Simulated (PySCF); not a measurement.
## Radial density of U²⁺ (uranium, charge +2)

CAM-B3LYP, [Rn] 5f4, one real determinant. Computed with PySCF 2.14 in cc-pVDZ-X2C (9s8p6d4f1g, 100 functions), with the spin-free X2C one-electron Hamiltonian (Gaussian nucleus).

| r (bohr) | 4πr²ρ (e/bohr) | 4πr²(ρα − ρβ) |
| --- | --- | --- |
| 0.0110 | 131.1 | 0.0005 |
| 0.0185 | 116.6 | 0.0012 |
| 0.0311 | 162.0 | 0.0015 |
| 0.0523 | 168.5 | -0.0004 |
| 0.0879 | 150.0 | 0.0416 |
| 0.148 | 151.2 | 0.3256 |
| 0.249 | 115.7 | 0.6429 |
| 0.418 | 75.83 | 0.0182 |
| 0.704 | 37.68 | 1.4936 |
| 1.18 | 15.36 | 2.9813 |
| 1.99 | 5.829 | 1.1980 |
| 3.35 | 0.4762 | 0.1476 |
| 5.63 | 0.008542 | 0.0065 |
| 9.48 | 3.099e-05 | 0.0000 |

Densities and radii are taken from the X2C orbitals without a picture-change correction, which distorts them close to the nucleus.

⟨L²⟩ = 34.01 against 42 for a pure I term, so this real determinant mixes terms. Spin-orbit coupling, absent here, splits the open shell strongly.
